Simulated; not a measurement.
H9N3Si2 (`N[SiH2]N[SiH2]N`). Charge 0, multiplicity 1.

```json
{"atom": "N1", "x (Å)": "-1.405", "y (Å)": "-0.733", "z (Å)": "-2.182"}
{"atom": "Si2", "x (Å)": "0.171", "y (Å)": "-0.372", "z (Å)": "-1.611"}
{"atom": "N3", "x (Å)": "0.221", "y (Å)": "-0.535", "z (Å)": "0.101"}
{"atom": "Si4", "x (Å)": "0.911", "y (Å)": "0.483", "z (Å)": "1.304"}
{"atom": "N5", "x (Å)": "-0.190", "y (Å)": "0.671", "z (Å)": "2.605"}
{"atom": "H6", "x (Å)": "-2.201", "y (Å)": "-0.170", "z (Å)": "-1.932"}
{"atom": "H7", "x (Å)": "-1.526", "y (Å)": "-1.168", "z (Å)": "-3.081"}
{"atom": "H8", "x (Å)": "0.663", "y (Å)": "1.008", "z (Å)": "-1.874"}
{"atom": "H9", "x (Å)": "1.039", "y (Å)": "-1.338", "z (Å)": "-2.340"}
{"atom": "H10", "x (Å)": "-0.173", "y (Å)": "-1.398", "z (Å)": "0.454"}
{"atom": "H11", "x (Å)": "1.285", "y (Å)": "1.727", "z (Å)": "0.577"}
{"atom": "H12", "x (Å)": "2.129", "y (Å)": "-0.078", "z (Å)": "1.951"}
{"atom": "H13", "x (Å)": "-1.080", "y (Å)": "1.126", "z (Å)": "2.485"}
{"atom": "H14", "x (Å)": "0.156", "y (Å)": "0.776", "z (Å)": "3.544"}
```

Q: What are the harmonic wavenumbers in cm⁻¹ at PBE0-D4/def2-TZVP (finite differences of forces, unscaled)? (An estimate is asked.)

A: The calculation gave: 50, 55, 169, 183, 205, 310, 311, 359, 365, 505, 581, 588, 704, 706, 792, 831, 865, 866, 886, 925, 967, 972, 973, 987, 1206, 1577, 1579, 2192, 2200, 2200, 2213, 3580, 3609, 3610, 3707, 3707.

Q: Is this a minimum?

A: Yes, all 36 modes are real.

Q: Give the ideal-gas thermochemistry at 298.15 K and 1 bar (rigid rotor, harmonic oscillator; point group Cs, symmetry number 1).

A: Zero-point energy 272.4 kJ/mol; H(298) − E = 298.7 kJ/mol; entropy 387.0 J/(mol·K), of which translation 167.2, rotation 115.6, vibration 104.2; G(298) − E = 183.4 kJ/mol. Modes under 100 cm⁻¹ are hindered rotations or soft bends, so the harmonic entropy is rough.

Q: Rotational constants (cm⁻¹)?

A: 0.2698, 0.04378, 0.03983.

Wall-clock times of runs on this molecule (14 atoms): PBE0-D4/def2-TZVP relaxation, 37 s; PBE0-D4/def2-TZVP vibrational analysis, 4 min. They ran on 4 threads of Arm Neoverse V1. The hosts were shared, so the times are rough. The program was a development build.
